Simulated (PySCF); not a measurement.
## Computed properties of C2H7ClSi, SMILES C[SiH](C)Cl

Si(H)(Me)2(Cl) (C2H7ClSi), SMILES Cl[SiH](C)C. Coordinates come from a r2SCAN-D4/def2-SVP optimisation. The values are those of a single conformer. All values are computed for the isolated molecule unless a solvent is named; none is compared with measurement here.

**Structure.** The optimised structure has Cs symmetry. All 27 harmonic modes at r2SCAN-D4/def2-SVP (PySCF) are real, so it is a minimum. With heavy atoms numbered as in [SiH:1]([CH3:2])([CH3:3])[Cl:4], the shortest bond between them is Si1–C2 at 1.868 Å and the longest Si1–Cl4 at 2.091 Å.

**Vibrations.** The strongest infrared lines (harmonic, unscaled, degenerate partners summed) lie at 896 cm⁻¹ (186 km/mol, H 75 %, C 14 %, Si 11 %), 2224 cm⁻¹ (138 km/mol, H 97 %), 907 cm⁻¹ (133 km/mol, H 80 %, C 11 %, Si 10 %). The softest mode is at 160 cm⁻¹ and the zero-point energy is 52.4 kcal/mol.

**Electronic structure.** CAM-B3LYP/def2-TZVP (PySCF) places the frontier levels at -9.89 and 1.80 eV, a gap of 11.69 eV, and gives a dipole moment of 2.15 D and a mean polarisability of 61.2 bohr³. PBE/def2-TZVP (PySCF) at the same geometry gives -7.17 and -0.04 eV, so its gap is 4.56 eV narrower. An orbital gap is neither the optical nor the fundamental gap.

**Excitations.** TDDFT-ωB97X/def2-SVPD (PySCF) has S1 at 8.16 eV (152 nm, f = 0.022, weak); the most intense of the 10 singlets computed lies at 9.86 eV (f = 0.17). T1 (TDA) is at 7.75 eV. TDDFT-PBE/def2-SVPD (PySCF) puts S1 at 7.06 eV. No vertical singlet excitation falls in the visible range (under 3.1 eV).

**NMR.** GIAO shifts at PBE0/pcSseg-1 (PySCF) (non-relativistic, atoms alike by connectivity averaged): ¹³C at 4.6 ppm against TMS; ¹H from 0.7 to 5.5 ppm against TMS; ²⁹Si at 22.1 ppm against TMS. Without spin–orbit terms, shifts of atoms bonded to Cl or Br come out too high.

**Solvation.** SMD-M06-2X/6-31G* (PySCF) gives 0.4 kcal/mol in water, -3.2 kcal/mol in tetrahydrofuran, -2.7 kcal/mol in n-hexane (1 M in both phases, gas-phase geometry); of these solvents tetrahydrofuran holds the molecule best.
